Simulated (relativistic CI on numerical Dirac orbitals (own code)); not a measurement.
Electric-dipole lines of Hs LXXXIII

Computed by Dirac-Coulomb-Breit CI, KLI orbitals optimised for each configuration, model QED, unscaled Slater integrals (own radial code, finite nucleus).

Configuration list (outside the closed core [Ne]): 3s²3p⁶3d⁸, 3s²3p⁵3d⁹, 3s²3p⁴3d¹⁰, 3s3p⁶3d⁹, 3p⁶3d¹⁰, 3s3p⁵3d¹⁰, 3s²3p⁶3d⁷4s, 3s²3p⁶3d⁷4p, 3s²3p⁶3d⁷4d, 3s²3p⁴3d⁹4s, 3s²3p⁵3d⁸4s, 3s²3p⁶3d⁷4f, 3s²3p⁴3d⁹4p, 3s²3p⁶3d⁶4s², 3s²3p⁵3d⁸4p, 3s²3p⁴3d⁹4d. Levels of other configurations are missing.

| λ vac (nm) | Lower | Upper | A (s⁻¹) | E lower (eV) | E upper (eV) |
| --- | --- | --- | --- | --- | --- |
| 0.25320 | 3s²3p⁶3d⁸ ³F4 [1] | 3s²3p⁶3d⁷4p ³D°3 [117] | 8.74e+13 | 0.00 | 4896.64 |
| 0.25417 | 3s²3p⁶3d⁸ ³F3 [4] | 3s²3p⁵3d⁸4s ³D°2 [178] | 1.78e+14 | 402.60 | 5280.63 |
| 0.25458 | 3s²3p⁶3d⁸ ¹G4 [6] | 3s²3p⁶3d⁷4p ¹G°4 [193] | 1.98e+14 | 424.41 | 5294.49 |
| 0.25466 | 3s²3p⁶3d⁸ ³F4 [1] | 3s²3p⁵3d⁸4s ³F°4 [97] | 2.20e+14 | 0.00 | 4868.68 |
| 0.25478 | 3s²3p⁶3d⁸ ³F3 [4] | 3s²3p⁵3d⁸4s ³F°3 [169] | 1.24e+14 | 402.60 | 5268.95 |
| 0.25480 | 3s²3p⁶3d⁸ ¹G4 [6] | 3s²3p⁵3d⁸4s ¹H°5 [189] | 1.83e+14 | 424.41 | 5290.31 |
| 0.25493 | 3s²3p⁶3d⁸ ³F3 [4] | 3s²3p⁵3d⁸4s ³G°4 [168] | 1.99e+14 | 402.60 | 5266.04 |
| 0.25530 | 3s²3p⁶3d⁸ ³F4 [1] | 3s²3p⁵3d⁸4s ⁵F°5 [94] | 6.64e+13 | 0.00 | 4856.35 |
| 0.25536 | 3s²3p⁶3d⁸ ¹D2 [2] | 3s²3p⁶3d⁷4p ³D°3 [101] | 1.46e+14 | 15.70 | 4870.96 |
| 0.25550 | 3s²3p⁶3d⁸ ³F4 [1] | 3s²3p⁵3d⁸4s ³G°5 [93] | 1.42e+14 | 0.00 | 4852.53 |
| 0.27694 | 3s²3p⁶3d⁸ ³F4 [1] | 3s²3p⁶3d⁷4p ³G°5 [69] | 7.20e+13 | 0.00 | 4476.87 |
| 0.27777 | 3s²3p⁶3d⁸ ³F4 [1] | 3s²3p⁶3d⁷4p ⁵D°4 [63] | 5.78e+13 | 0.00 | 4463.54 |
| 0.42801 | 3s²3p⁶3d⁸ ³F2 [8] | 3s²3p⁵3d⁹ ³D°1 [23] | 1.36e+14 | 816.89 | 3713.65 |
| 0.42955 | 3s²3p⁶3d⁸ ³F3 [4] | 3s²3p⁵3d⁹ ³F°3 [21] | 4.32e+13 | 402.60 | 3288.95 |
| 0.43041 | 3s²3p⁵3d⁹ ³F°3 [15] | 3s²3p⁴3d¹⁰ ¹D2 [57] | 1.62e+14 | 1452.92 | 4333.50 |
| 0.43282 | 3s²3p⁶3d⁸ ¹G4 [6] | 3s²3p⁵3d⁹ ³F°3 [21] | 1.09e+14 | 424.41 | 3288.95 |
| 0.45834 | 3s²3p⁵3d⁹ ³F°4 [10] | 3s3p⁶3d⁹ ³D3 [24] | 1.19e+14 | 1011.68 | 3716.72 |
| 1.1262 | 3s²3p⁶3d⁷4p ³F°4 [32] | 3s²3p⁶3d⁷4d ³D3 [157] | 3.42e+13 | 4045.93 | 5146.87 |
| 1.1467 | 3s²3p⁶3d⁷4p ³G°5 [33] | 3s²3p⁶3d⁷4d ³G5 [155] | 1.69e+13 | 4048.31 | 5129.57 |
| 1.1477 | 3s²3p⁶3d⁷4p ³D°2 [35] | 3s²3p⁶3d⁷4d ³F3 [158] | 2.32e+13 | 4070.98 | 5151.28 |
| 1.1494 | 3s²3p⁶3d⁷4p ³F°3 [37] | 3s²3p⁶3d⁷4d ³G4 [162] | 2.21e+13 | 4084.81 | 5163.52 |
| 1.1528 | 3s²3p⁶3d⁷4p ³G°5 [33] | 3s²3p⁶3d⁷4d ³H6 [154] | 2.06e+13 | 4048.31 | 5123.77 |
| 1.1571 | 3s²3p⁶3d⁷4s ³F4 [27] | 3s²3p⁵3d⁸4s ³D°3 [129] | 2.01e+13 | 3865.33 | 4936.88 |
| 1.1755 | 3s²3p⁶3d⁸ ³F4 [1] | 3s²3p⁵3d⁹ ³D°3 [12] | 1.07e+13 | 0.00 | 1054.72 |
| 1.1990 | 3s²3p⁶3d⁷4s ⁵F5 [26] | 3s²3p⁵3d⁸4s ⁵F°5 [116] | 1.72e+13 | 3858.86 | 4892.89 |
| 1.2055 | 3s²3p⁶3d⁸ ¹G4 [6] | 3s²3p⁵3d⁹ ³F°3 [15] | 6.58e+12 | 424.41 | 1452.92 |
| 1.2204 | 3s²3p⁶3d⁷4s ⁵F5 [26] | 3s²3p⁶3d⁷4p ⁵G°6 [104] | 1.83e+13 | 3858.86 | 4874.75 |
| 1.2208 | 3s²3p⁶3d⁷4s ⁵F5 [42] | 3s²3p⁶3d⁷4p ⁵G°6 [186] | 1.46e+13 | 4273.20 | 5288.79 |
| 1.2223 | 3s²3p⁶3d⁷4s ⁵F4 [40] | 3s²3p⁶3d⁷4p ⁵G°5 [177] | 1.63e+13 | 4265.22 | 5279.54 |
| 1.2262 | 3s²3p⁶3d⁷4s ³H6 [46] | 3s²3p⁶3d⁷4p ³I°7 [197] | 1.76e+13 | 4285.77 | 5296.90 |

Terms are leading LS components. Brackets give the number of a level in order of energy, since labels repeat. The list gives strong lines, with weight on those to low levels, without lines whose two gauges differ by over a factor of 2.5, among the lowest 200 of 1385 levels, so that lines to higher ones, which can be the strongest, are missing. Levels whose partners in the same complex of configurations lie outside the list can be far off, and so can their lines. Rates are taken at the computed energies, electric ones in the length gauge.

At this charge energies of transitions that change n are usually good to better than 1 %, and those within a shell (Δn = 0) to a few per cent.

LS names give the leading component of a level, which can be under half, so a name can repeat, a term be missing and a line seem to break the LS rules.

Run time: the run behind this took 0.69 s on one thread (processor not recorded).
